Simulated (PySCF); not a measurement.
## Shieldings and the share of exact exchange

Molecule: `InChI=1S/C3H7BFP/c5-3-1-2-4-6/h3-4H2,6H3`.

Atom-mapped SMILES (the numbers label the heavy atoms): `[F:1][CH2:2][C:3]#[C:4][BH2-:5][PH3+:6]`; H(Xn) means a hydrogen on atom n.

GIAO shieldings (ppm, equivalent atoms averaged) in PySCF on the PBE0-D3(BJ)/def2-SVP geometry, basis pcSseg-1, gas phase, non-relativistic:

| functional | exact exchange (%) | σ(F1) | σ(C3) | σ(C2) |
| --- | --- | --- | --- | --- |
| BLYP | 0 | 401.9 | 78.3 | 99.4 |
| BP86 | 0 | 407.4 | 82.0 | 104.4 |
| PBE | 0 | 406.2 | 82.0 | 104.8 |
| PBE0 | 25 | 418.7 | 86.2 | 112.1 |
| mPW1PW91 | 25 | 418.1 | 85.7 | 111.3 |
| BHandHLYP | 50 | 425.9 | 86.7 | 114.0 |
| HF | 100 | 442.0 | 94.9 | 127.1 |

Problem. Fit each shielding as a line in the percentage of exact exchange.

Solution. σ(F1) = 406.6 + 0.37 x (rms 2.4 ppm); σ(C3) = 81.2 + 0.14 x (rms 1.5 ppm); σ(C2) = 103.7 + 0.24 x (rms 2.1 ppm). The functionals also differ in their semilocal parts, which the line can't hold; Hartree–Fock has no correlation at all.

Problem. What does the line predict for B3LYP (20 %), and what does the run give?

Solution. σ(F1): 414.0 predicted, 413.3 computed; σ(C3): 84.0 predicted, 81.9 computed; σ(C2): 108.5 predicted, 105.7 computed ppm.

Time and hardware: 8 timed runs behind this (inputs of 13 atoms) took 5.4 to 15 s of wall time each (median 14 s), on one thread of Arm Neoverse V2. Among them: HF/pcSseg-1 NMR shielding, 5.4 s; mPW1PW91/pcSseg-1 NMR shielding, 13 s; BLYP/pcSseg-1 NMR shielding, 15 s; BP86/pcSseg-1 NMR shielding, 15 s. Each time covers all that its run computed. The hosts were shared, so the times are rough.
